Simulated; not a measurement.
Reactions of `C[O][Sn]([F])([F])[F]`.

Gas-phase electronic energies from the program, PBE0-D4/def2-TZVP geometries. CCSD(T)/CBS is the MP2 limit (def2-TZVPP, def2-QZVPP) plus CCSD(T) − MP2 in def2-TZVPP, frozen cores. This one scheme is used for every species, atoms too. Open shells (•) are unrestricted, without spin–orbit coupling. Spin–orbit coupling would lower the free atoms: a little for C, F, O; strongly for Sn. def2 core potentials past Kr. For I, Sn outer-core shells are correlated without core-valence functions, so the limit isn't a true one: a few kJ/mol of doubt a bond, and 10 to 20 or more in all where bonds break to atoms. Scalar relativity is left out up to krypton. Each species was taken in one conformer, which may not be the lowest.

Order these by ΔE at CCSD(T)/CBS, lowest first. (An estimate is asked.)
A. `C[O][Sn]([F])([F])[F]` → `[F][SnH]([F])[F]` + `C=O`
B. `C[O][Sn]([F])([F])[F]` + `c1ccccc1` → `C[O][Sn]([F])([F])[c]1ccccc1` + H–F
C. `C[O][Sn]([F])([F])[F]` + HI → `[F][Sn]([F])([F])[I]` + CH₃OH
D. `C[O][Sn]([F])([F])[F]` + `C1CS[SiH2]1` → `CC1C[SiH2]S1` + `[OH][Sn]([F])([F])[F]`
E. `C[O][Sn]([F])([F])[F]` + H₂O → `C[O][Sn]([OH])([F])[F]` + H–F
F. `C[O][Sn]([F])([F])[F]` + `C[O][Zn][OH]` → `C[O][Sn]([OH])([F])[F]` + `C[O][Zn][F]`
G. `C[O][Sn]([F])([F])[F]` → C• + 3 F• + 3 H• + O• + Sn•
H. `C[O][Sn]([F])([F])[F]` + H₂S → `[F][Sn]([F])([F])[SH]` + CH₃OH

C (-91.5 kJ/mol), D (-72.5 kJ/mol), H (-46.7 kJ/mol), F (-13.0 kJ/mol), E (+18.3 kJ/mol), B (+27.9 kJ/mol), A (+116.3 kJ/mol), G (+3298.1 kJ/mol).

Largest T1 diagnostic: 0.017, for `C[O][Zn][F]`.

Wall-clock times of runs on species here (2 to 19 atoms): PBE0-D4/def2-TZVPP single point (18 runs), 0.15 to 9.6 s each on 2 to 4 threads, plus one NVIDIA H100 GPU for one of the runs; PBE0-D4/def2-TZVP vibrational analysis (14 runs), 0.8 s to 3.6 min each on 2 to 4 threads, plus one NVIDIA H100 GPU for one of the runs. They ran on various AMD EPYC and Arm Neoverse processors (where recorded). Some hosts and some GPUs were shared, so the times are rough. The program was a development build.
